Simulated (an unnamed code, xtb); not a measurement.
# Isomers of C6H3N in order of energy

5 gas-phase structures of C6H3N, from a drawn sample of its isomers (lower ones may exist). Each was relaxed with GFN2-xTB:

A. `C=C=CC#CC#N`, a singlet
B. `CC#CC#CC#N`, a singlet
C. `C#CC#CCC#N`, a singlet
D. `C#CC1=C(C#N)C1`, a singlet
E. `C#CCC#CC#N`, a singlet

Task: Estimate their order in r2SCAN-D4/def2-SVP energy at these geometries, lowest first.

Result: Calculated order at r2SCAN-D4/def2-SVP: B (0.0), A (7.5), C (16.5), E (20.0), D (26.2) kcal/mol.

Energies above the lowest of each column, in kcal/mol; the last columns are at B3LYP-D3(BJ)/def2-SVP geometries and were run for some of them only (a dash: not run or not comparable):

| structure | GFN2-xTB | HF/STO-3G | r2SCAN-D4/def2-SVP | B3LYP-D3(BJ)/def2-SVP | CCSD(T)/def2-SVP + ΔMP2/def2-TZVPP |
| --- | --- | --- | --- | --- | --- |
| B | 0.0 | 0.0 | 0.0 | 0.0 | 0.0 |
| A | 9.6 | 19.2 | 7.5 | 6.2 | 5.2 |
| C | 9.7 | 10.4 | 16.5 | 13.4 | 7.4 |
| E | 11.6 | 12.4 | 20.0 | 17.0 | – |
| D | 22.0 | 32.3 | 26.2 | – | – |

Every level run on B puts it lowest or level with the lowest. Frequencies (GFN2-xTB) were run for A, B, C alone. ΔMP2 is the change of the MP2 energy from the smaller to the larger basis.

Over these structures GFN2-xTB departs from r2SCAN-D4/def2-SVP by 3.6 kcal/mol on average once a common shift is removed. The r2SCAN-D4/def2-SVP energy: about 1.5 s on a shared host (unnamed code).

Hardware for the timed runs behind this: 2 threads of Intel Xeon at 2.7 GHz. The machines were shared, and the unnamed code was a development build.
